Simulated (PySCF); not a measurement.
Isomers of C5H6N2OS.

All values: PBE0/pcSseg-1 (PySCF) at GFN2-xTB geometries, gas phase, one conformer each.

Task: Rank by the lowest Hirshfeld charge on any atom, highest value first.
A. `[CH3:1][C:2](=[O:3])[c:4]1[n:5][n:6][c:7]([CH3:8])[s:9]1` with C1–C2–C4–N5 0°
B. `[CH3:1][C:2](=[O:3])[c:4]1[s:5][n:6][n:7][c:8]1[CH3:9]` with C1–C2–C4–S5 0°
C. `[CH3:1][S@@:2](=[O:3])[c:4]1[cH:5][n:6][cH:7][n:8][cH:9]1` with C1–S2–C4–C5 -105°
D. `[CH3:1][C:2](=[S:3])[c:4]1[n:5][c:6]([CH3:7])[n:8][o:9]1` with C1–C2–C4–N5 0°

Result: D (-0.178 e), B (-0.212 e), A (-0.232 e), C (-0.346 e).

Task: Rank by dipole moment, lowest first.
A. `[CH3:1][S@@:2](=[O:3])[c:4]1[cH:5][cH:6][n:7][n:8][cH:9]1` with C1–S2–C4–C5 -107°
B. `[CH3:1][S@@:2](=[O:3])[c:4]1[cH:5][n:6][cH:7][n:8][cH:9]1` with C1–S2–C4–C5 -105°
C. `[CH3:1][C:2](=[O:3])[c:4]1[n:5][n:6][c:7]([CH3:8])[s:9]1` with C1–C2–C4–N5 0°
D. `[CH3:1][O:2][c:3]1[cH:4][cH:5][cH:6][n+:7]([S-:8])[n:9]1` with C1–O2–C3–C4 180°

Result: C (2.16 D), A (2.67 D), B (3.22 D), D (4.35 D).

Task: Rank by LUMO energy, highest first.
A. `[CH3:1][C:2](=[O:3])[c:4]1[s:5][n:6][n:7][c:8]1[CH3:9]` with C1–C2–C4–S5 0°
B. `[CH3:1][C:2](=[S:3])[c:4]1[n:5][c:6]([CH3:7])[n:8][o:9]1` with C1–C2–C4–N5 0°
C. `[CH3:1][C:2](=[O:3])[c:4]1[n:5][n:6][c:7]([CH3:8])[s:9]1` with C1–C2–C4–N5 0°
D. `[CH3:1][O:2][c:3]1[cH:4][cH:5][cH:6][n+:7]([S-:8])[n:9]1` with C1–O2–C3–C4 180°
E. `[CH3:1][S@@:2](=[O:3])[c:4]1[cH:5][n:6][cH:7][n:8][cH:9]1` with C1–S2–C4–C5 -105°
F. `[CH3:1][S@@:2](=[O:3])[c:4]1[cH:5][cH:6][n:7][n:8][cH:9]1` with C1–S2–C4–C5 -107°

Result: E (-1.65 eV), F (-1.85 eV), D (-2.26 eV), C (-2.44 eV), A (-2.68 eV), B (-3.30 eV).

All values together:

```csv
SMILES,μ (D),HOMO (eV),LUMO (eV),lowest IAO charge (e),highest IAO charge (e),lowest Hirshfeld charge (e),highest Hirshfeld charge (e)
CC(=O)c1snnc1C,2.53,-7.75,-2.68,-0.483 (C),+0.483 (S),-0.212 (O),+0.191 (S)
CC(=S)c1nc(C)no1,3.19,-6.90,-3.30,-0.441 (C),+0.288 (C),-0.178 (N),+0.122 (C)
CC(=O)c1nnc(C)s1,2.16,-7.78,-2.44,-0.474 (C),+0.380 (C),-0.232 (O),+0.156 (C)
C[S@@](=O)c1ccnnc1,2.67,-6.91,-1.85,-0.894 (O),+1.121 (S),-0.344 (O),+0.355 (S)
COc1ccc[n+]([S-])n1,4.35,-5.94,-2.26,-0.311 (O),+0.334 (C),-0.238 (S),+0.140 (C)
C[S@@](=O)c1cncnc1,3.22,-7.24,-1.65,-0.897 (O),+1.127 (S),-0.346 (O),+0.351 (S)
```

Conformers: `[CH3:1][C:2](=[O:3])[c:4]1[s:5][n:6][n:7][c:8]1[CH3:9]` with C1–C2–C4–S5 0°; `[CH3:1][C:2](=[S:3])[c:4]1[n:5][c:6]([CH3:7])[n:8][o:9]1` with C1–C2–C4–N5 0°; `[CH3:1][C:2](=[O:3])[c:4]1[n:5][n:6][c:7]([CH3:8])[s:9]1` with C1–C2–C4–N5 0°; `[CH3:1][S@@:2](=[O:3])[c:4]1[cH:5][cH:6][n:7][n:8][cH:9]1` with C1–S2–C4–C5 -107°; `[CH3:1][O:2][c:3]1[cH:4][cH:5][cH:6][n+:7]([S-:8])[n:9]1` with C1–O2–C3–C4 180°; `[CH3:1][S@@:2](=[O:3])[c:4]1[cH:5][n:6][cH:7][n:8][cH:9]1` with C1–S2–C4–C5 -105°.

Time and hardware: 6 timed runs behind this (PBE0/pcSseg-1 NMR shielding; inputs of 15 atoms) took 27 to 96 s of wall time each (median 40 s), on one thread of various Arm Neoverse and Intel Xeon processors (where recorded). Some hosts were shared with other jobs, which can slow a run.
